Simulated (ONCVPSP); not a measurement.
**Cutoff test, Ac, ONCV**

actinium (Ac), optimised norm-conserving Vanderbilt (ONCV), made with ONCVPSP 4.0.1 (PBE, scalar-relativistic). Core [Xe] 4f14 5d10, reference 6s2 6p6 6d1 7s1.5 (charge +0.5). Waves: 6s+7s: rc 2.85 bohr, ncon 4, nbas 7, qcut 4.9 1/bohr, 2 projectors; 6p: rc 2.25 bohr, ncon 4, nbas 7, qcut 3.9 1/bohr, 3 projectors, debl 0.6 Ha; 6d: rc 4.00 bohr, ncon 4, nbas 9, qcut 4.5 1/bohr, 2 projectors, debl 2.3 Ha; f scattering state at 0.46 Ha: rc 3.50 bohr, ncon 5, nbas 8, qcut 3.6 1/bohr, 1 projector. Local part: polynomial inside 1.95 bohr (lpopt 5, dvloc0 -1 Ha). Core correction: Teter function, fcfact 3.5, rcfact 1.25.

In the p channel the program set the typed energies aside and used -0.841, 0.250, 0.850 Ha. In the f channel the program set the typed energies aside and used -0.097 Ha.

**Question.** For each optimised wave give the share of its norm inside rc, the residual kinetic energy above qcut (Ha) and the cutoffs (Ha) for errors of 10, 1, 0.1 and 0.01 mHa per electron.

**Answer.**

| wave | norm inside rc | residual KE | 10 mHa | 1 mHa | 0.1 mHa | 0.01 mHa |
| --- | --- | --- | --- | --- | --- | --- |
| 6s | 0.981 | 1.4e-07 | 4.7 | 6.9 | 8.5 | 9.8 |
| 7s | 0.146 | 5.7e-07 | 3.7 | 7.0 | 8.9 | 10.5 |
| 6p | 0.704 | 2.3e-03 | 4.7 | 13.3 | 27.5 | 33.3 |
| p projector 2 | 0.144 | 2.3e-03 | 4.3 | 9.1 | 21.7 | 30.4 |
| p projector 3 | 0.086 | 3.1e-03 | 4.5 | 9.3 | 18.6 | 31.8 |
| 6d | 0.735 | 4.2e-10 | 2.9 | 4.2 | 5.3 | 6.4 |
| d projector 2 | 0.184 | 4.8e-07 | 4.2 | 5.7 | 6.9 | 8.0 |
| f projector 1 | 0.898 | 3.0e-02 | 10.9 | 19.4 | 22.3 | 25.3 |

The occupied waves need 13 Ha and 27 Ha for 1 and 0.1 mHa. Note: no bound ghost flagged; GHOST(+) flagged for s at 27.9 eV, p at 191.6 eV.

Time and hardware: the ONCVPSP run behind this needed 6.2 s on one thread (processor not recorded).
